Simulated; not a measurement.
Reaction (substitution at a C–O bond): `CO[CH2][GaH2]` + `N=C(O)O` → `CN=C(O)O` + `O[CH2][GaH2]`

Program: an electronic-structure code. Geometries: PBE0-D4/def2-TZVP. ΔE: electronic, gas phase. CCSD(T)/CBS adds triple-zeta CCSD(T) − MP2 to the extrapolated MP2 energy (def2 sets, frozen cores). Functionals use def2-TZVPP. For Ga outer-core shells are correlated without core-valence functions, which leaves a few kJ/mol of doubt a bond. Scalar relativity is left out up to krypton. Each species was taken in one conformer, which may not be the lowest.

`CO[CH2][GaH2]`:

Cartesian coordinates in Å:
```
C 1.353 1.093 -0.528
O 0.463 0.427 0.328
C -0.446 -0.417 -0.363
Ga -1.481 -1.134 1.181
H 2.005 1.714 0.087
H 1.965 0.380 -1.096
H 0.813 1.733 -1.239
H 0.095 -1.186 -0.932
H -1.051 0.163 -1.073
H -2.703 -0.321 1.740
H -1.012 -2.454 1.894
```

`N=C(O)O`:

Cartesian coordinates in Å:
```
N 0.327 -0.093 -1.082
C 0.063 0.094 0.139
O 0.792 0.912 0.895
O -0.909 -0.423 0.904
H -0.307 -0.739 -1.538
H 1.478 1.264 0.315
H -1.443 -1.016 0.367
```

`CN=C(O)O`:

```xyz
10

C    -1.059   -0.548   -0.621
N     0.248    0.047   -0.737
C     0.829    0.414    0.321
O     0.402    0.333    1.586
O     2.039    0.972    0.308
H    -1.799    0.132   -0.172
H    -1.052   -1.480   -0.036
H    -1.430   -0.803   -1.614
H    -0.473   -0.072    1.586
H     2.296    1.006   -0.621
```

`O[CH2][GaH2]`:

```xyz
8

O    -1.148   -0.902    0.076
C    -0.375    0.102   -0.590
Ga    1.099    0.342    0.731
H    -1.916   -1.121   -0.457
H    -0.958    1.017   -0.746
H    -0.018   -0.250   -1.565
H     0.937    1.377    1.903
H     2.379   -0.565    0.649
```

| level | ΔE (eV) |
| --- | --- |
| ωB97X-V | -0.06 |
| SCS-MP2/def2-QZVPP | -0.08 |

(1) What does CCSD(T)/CBS give? (Best estimate.)

Largest T1 diagnostic among the species: 0.013.

## Answers

(1) Computed: -0.08 eV. The listed levels differ from it by 0.02, 0.00 eV.

In def2-TZVPP, CCSD(T) changes the Hartree–Fock value by −0.08 eV (the triples alone add −0.01 eV) and MP2 changes it by −0.10 eV.

CCSD(T)/CBS has its own doubt, a few kJ/mol and more with outer-core shells, so smaller differences from it don't rank the levels.

Wall-clock times of runs on species here (7 to 11 atoms): PBE0-D4/def2-TZVPP single point (4 runs), 1.5 to 2.9 s each; wB97X-V/def2-TZVPP single point (4 runs), 4.3 to 8 s each; MP2/def2-QZVPP single point (4 runs), 9.5 to 24 s each; PBE0-D4/def2-TZVP relaxation (4 runs), 15 to 36 s each; PBE0-D4/def2-TZVP vibrational analysis (3 runs), 47 s to 2.3 min each; CCSD(T)/def2-TZVPP single point (4 runs), 32 s to 2.7 min each. They ran on 2 to 4 threads of various Arm Neoverse and Intel Xeon processors. The hosts were shared, so the times are rough. The program was a development build.
